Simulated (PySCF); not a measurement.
A survey of ²⁹Si NMR shifts

No solvent, one conformer, averaged over atoms made equivalent by symmetry, fast rotation or ring inversion, relativity neglected. σ from GIAO-PBE0/pcSseg-1; geometry: GFN2-xTB; PySCF 2.14.

Shieldings were converted by a linear fit to measured shifts: ²⁹Si (scatter 8.9 ppm rms, 25.8 ppm with the 6 outliers that the fit left out vs TMS, solution or neat liquid). Occasional misses reach two or three times the rms, and more in compound classes unlike the fitted ones.

(1) Give the ²⁹Si shifts of `N#C[Si](N)(C#N)N[SiH3]`, `C#CC#C[C@@H]1[SiH2][C@H]1[SiH2]Cl`, `C[SiH2]CC(C)(C)F`, `CCC[C@@H]([SiH3])CF`.

(2) Order these by ²⁹Si shift, lowest first.
A. C#CCC(=C)[SiH2]C=C(F)F
B. C=N[Si@](Cl)(C#CC)C(Cl)Cl
C. C#CCC(=C)/C=C(/F)[SiH2]F
D. CC(C)CC[SiH2]F

Answers

(1) 
```
                                                      compound                                            environment  δ (ppm)
         [N:1]#[C:2][Si:3]([NH2:4])([C:5]#[N:6])[NH:7][SiH3:8]                          Si8: silicon bonded to N, 3 H    -53.4
         [N:1]#[C:2][Si:3]([NH2:4])([C:5]#[N:6])[NH:7][SiH3:8]                        Si3: silicon bonded to 2 C, 2 N    -68.3
[CH:1]#[C:2][C:3]#[C:4][C@@H:5]1[SiH2:6][C@H:7]1[SiH2:8][Cl:9]                      Si8: silicon bonded to C, Cl, 2 H    -20.1
[CH:1]#[C:2][C:3]#[C:4][C@@H:5]1[SiH2:6][C@H:7]1[SiH2:8][Cl:9]  Si6: silicon bonded to 2 C, 2 H, in a 3-membered ring   -112.2
                                              C[SiH2]CC(C)(C)F                             silicon bonded to 2 C, 2 H    -48.4
                                           CCC[C@@H]([SiH3])CF                               silicon bonded to C, 3 H    -61.8
```

(2) A (-54.1 ppm, silicon bonded to 2 C, 2 H), B (-38.8 ppm, silicon bonded to 2 C, Cl, N), C (-20.1 ppm, silicon bonded to C, F, 2 H), D (4.1 ppm, silicon bonded to C, F, 2 H).

Cost: 8 timed runs behind this (PBE0/pcSseg-1 NMR shielding; inputs of 14 to 20 atoms) took 27 to 78 s of wall time each (median 65 s), on one thread of Arm Neoverse N1 or Arm Neoverse V1. The hosts were shared with other jobs.
